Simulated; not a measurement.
Input (RI-MP2/def2-QZVPPD):
A basis named .json is the Basis Set Exchange file of that set.

Input:
```yaml
crystal:
  periodic: [false, false, false]
  atoms:
    - {symbol: Mo, position_ang: [-0.00000000, -0.00000000, -0.04000182]}
    - {symbol: H, position_ang: [0.00000000, 0.00000000, 1.68007633]}
basis:
  gaussian:
    orbitals: def2-QZVPPD.json
    fitting: {mean_field: def2-universal-jkfit, correlation: def2-QZVPPD-RIFIT.json}
total_charge: -1
magnetization: {spin_polarized: true, initial_magnetization: 4}
correlation: {method: mp2, electrons: outside_noble_gas}
```

End of the output:

```
integrals: 0.04 GiB planned
273 factors; integrals over basis functions are off by at most 2.4e0 eV
317 factors; integrals over basis functions are off by at most 1.9e0 eV
mean field: 0.17 GiB planned
mean field evaluation 1: about -1849.8908 eV, gradient 1.8e1 eV
mean field evaluation 2: about -1852.3146 eV, gradient 1.3e1 eV
mean field evaluation 4: about -1853.1492 eV, gradient 1.1e0 eV
mean field evaluation 8: about -1853.2179 eV, gradient 2.4e-2 eV
mean field evaluation 16: about -1850.6674 eV, gradient 2.8e0 eV
mean field evaluation 32: about -1852.7599 eV, gradient 2.6e0 eV
mean field evaluation 64: about -1852.3048 eV, gradient 2.7e-2 eV
mean field -1853.21787926 eV, -68.1045009066 hartree, gradient 1.0e-5 eV, S^2 6.860923; 9 other end points of the search recorded, 0 dependent functions left out
4 core orbitals not correlated
reference -1853.21787926 eV, -68.1045009066 hartree; 6, 2 occupied and 104, 108 virtual orbitals, 317 factors
second order -3.55913576 eV of doubles, -0.00000000 eV of singles
Total energy: -1856.77701502 eV, -68.2352967332 hartree
```

This state (charge -1, quintet) is run at the relaxed geometry of the species with charge 0 and multiplicity 6.

The determinant is spin-contaminated: <S^2> is 6.86 against 6.00 for a pure state.
